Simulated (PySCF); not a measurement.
Someone meant to run BHANDHLYP/def2-TZVP in PySCF on HP2 (SMILES P#[PH+]), charge +1, singlet, geometry from GFN2-xTB.

Input for PySCF:
```python
from pyscf import gto, scf, dft

mol = gto.M(
    atom='''
P    -0.00000000   -0.00000000   -1.02596745
P     0.00000000    0.00000000    0.87502950
H     0.00000000    0.00000000    2.26406917
''',
    basis='def2-tzvp',
    charge=1,
    verbose=4,
)

mf = dft.RKS(mol)
mf.xc = '50*HF + 0.5*B88, LYP'
mf.kernel()
```

It wrote (shortened):

```
PySCF version 2.14.0

[INPUT] verbose = 4
[INPUT] num. atoms = 3
[INPUT] num. electrons = 30
[INPUT] charge = 1
[INPUT] spin (= nelec alpha-beta = 2S) = 0
[INPUT] symmetry False subgroup None
[INPUT] Mole.unit = angstrom
[INPUT] Symbol           X                Y                Z      unit          X                Y                Z       unit  Magmom
[INPUT]  1 P      0.000000000000   0.000000000000  -1.025967450000 AA    0.000000000000   0.000000000000  -1.938797493218 Bohr   0.0
[INPUT]  2 P      0.000000000000   0.000000000000   0.875029500000 AA    0.000000000000   0.000000000000   1.653566105915 Bohr   0.0
[INPUT]  3 H      0.000000000000   0.000000000000   2.264069170000 AA    0.000000000000   0.000000000000   4.278470658371 Bohr   0.0

nuclear repulsion = 70.759986926142
number of shells = 30
number of NR pGTOs = 134
number of NR cGTOs = 80
basis = def2-tzvp
ecp = {}

******** <class 'pyscf.dft.rks.RKS'> ********
method = RKS
initial guess = minao
damping factor = 0
level_shift factor = 0
DIIS = <class 'pyscf.scf.diis.CDIIS'>
diis_start_cycle = 1
diis_space = 8
diis_damp = 0
SCF conv_tol = 1e-09
SCF conv_tol_grad = None
SCF max_cycles = 50
direct_scf = True
direct_scf_tol = 1e-13
XC library pyscf.dft.libxc version 7.1.2
    S. Lehtola, C. Steigemann, M. J. T. Oliveira, and M. A. L. Marques,  SoftwareX 7, 1–5 (2018)
XC functionals = 50*HF + 0.5*B88, LYP
    A. D. Becke,  Phys. Rev. A 38, 3098 (1988)
    C. Lee, W. Yang, and R. G. Parr,  Phys. Rev. B 37, 785 (1988)
    B. Miehlich, A. Savin, H. Stoll, and H. Preuss,  Chem. Phys. Lett. 157, 200 (1989)
radial grids:
    Treutler-Ahlrichs [JCP 102, 346 (1995); DOI:10.1063/1.469408] (M4) radial grids

becke partition: Becke, JCP 88, 2547 (1988); DOI:10.1063/1.454033
pruning grids: <function nwchem_prune>
grids dens level: 3
symmetrized grids: False
atomic radii adjust function: <function treutler_atomic_radii_adjust>
small_rho_cutoff = 0
Set gradient conv threshold to 3.16228e-05
Initial guess from minao.
tot grids = 48168
init E= -2938.81863714387
  HOMO = -25.8351793488848  LUMO = -23.5881314869742  gap/eV = 61.14529
cycle= 1 E= -3310.34827081279  delta_E= -372  |g|=  160  |ddm|= 7.53
  HOMO = -38.3005260095693  LUMO = -27.3123281309859  gap/eV = 299.00409
cycle= 2 E= -3472.92685080565  delta_E= -163  |g|= 85.5  |ddm|=  7.2
  HOMO = -49.7729172374134  LUMO = -30.8239244438305  gap/eV = 515.62836
cycle= 3 E= -3580.59999089012  delta_E= -108  |g|= 60.5  |ddm|= 9.72
  HOMO = -57.2335114680397  LUMO = -25.7223948498097  gap/eV = 857.46116
cycle= 4 E= -3631.42634560203  delta_E= -50.8  |g|= 52.8  |ddm|= 4.08
  HOMO = -71.7398754399198  LUMO = -12.9708750805225  gap/eV = 1599.18595
cycle= 5 E= -3671.93072727076  delta_E= -40.5  |g|= 22.3  |ddm|=  8.3
  HOMO = -69.4600767886172  LUMO = -19.0649885426928  gap/eV = 1371.32020
cycle= 6 E= -3677.71662675216  delta_E= -5.79  |g|=   11  |ddm|= 4.49
  HOMO = -77.3953591781405  LUMO = -11.6476168386191  gap/eV = 1789.08720
cycle= 7 E= -3679.18071265586  delta_E= -1.46  |g|= 1.76  |ddm|=    3
  HOMO = -75.8192067979084  LUMO = -10.4261719235804  gap/eV = 1779.43511
cycle= 8 E= -3679.21341717017  delta_E= -0.0327  |g|= 0.432  |ddm|=  0.4
  HOMO = -76.3471202669658  LUMO = -10.2236099301701  gap/eV = 1799.31236
cycle= 9 E= -3679.21567285788  delta_E= -0.00226  |g|= 0.122  |ddm|= 0.101
  HOMO = -76.2827911035902  LUMO = -10.2656786228353  gap/eV = 1796.41713
cycle= 10 E= -3679.2158843825  delta_E= -0.000212  |g|= 0.032  |ddm|= 0.0396
  HOMO = -76.2575295958457  LUMO = -10.2405294920798  gap/eV = 1796.41407
cycle= 11 E= -3679.21589930116  delta_E= -1.49e-05  |g|= 0.0125  |ddm|= 0.00795
  HOMO = -76.2620304403414  LUMO = -10.2466266546815  gap/eV = 1796.37064
cycle= 12 E= -3679.21590211839  delta_E= -2.82e-06  |g|= 0.00406  |ddm|= 0.00259
  HOMO = -76.2619486335575  LUMO = -10.2436730576655  gap/eV = 1796.44878
cycle= 13 E= -3679.21590241132  delta_E= -2.93e-07  |g|= 0.00103  |ddm|= 0.000926
  HOMO = -76.2618329558222  LUMO = -10.245513586104  gap/eV = 1796.39555
cycle= 14 E= -3679.21590242837  delta_E= -1.71e-08  |g|= 0.000237  |ddm|= 0.000282
  HOMO = -76.2617723705762  LUMO = -10.2453684784424  gap/eV = 1796.39785
cycle= 15 E= -3679.21590242911  delta_E= -7.36e-10  |g|= 6.49e-05  |ddm|= 5.39e-05
  HOMO = -76.2617738271  LUMO = -10.2453747885381  gap/eV = 1796.39772
cycle= 16 E= -3679.21590242916  delta_E= -5.14e-11  |g|= 2.34e-05  |ddm|= 1.03e-05
  HOMO = -76.2617732685955  LUMO = -10.2453731306077  gap/eV = 1796.39775
Extra cycle  E= -3679.21590242917  delta_E= -7.73e-12  |g|= 1.42e-05  |ddm|= 3.59e-06
converged SCF energy = -3679.21590242917
```

Find the mistake and give the fix.

Exact exchange was typed in per cent. The run ends without an error, but with the wrong result: -3679.21590 Eh against -682.93728 Eh for the correct input (-2996.28 Eh). Signs: functional in use 50*HF + 0.5*B88, LYP in place of bhandhlyp. Mend: '0.5*HF + 0.5*B88, LYP'.
```diff
 mf = dft.RKS(mol)
-mf.xc = '50*HF + 0.5*B88, LYP'
+mf.xc = 'bhandhlyp'
 mf.kernel()
```
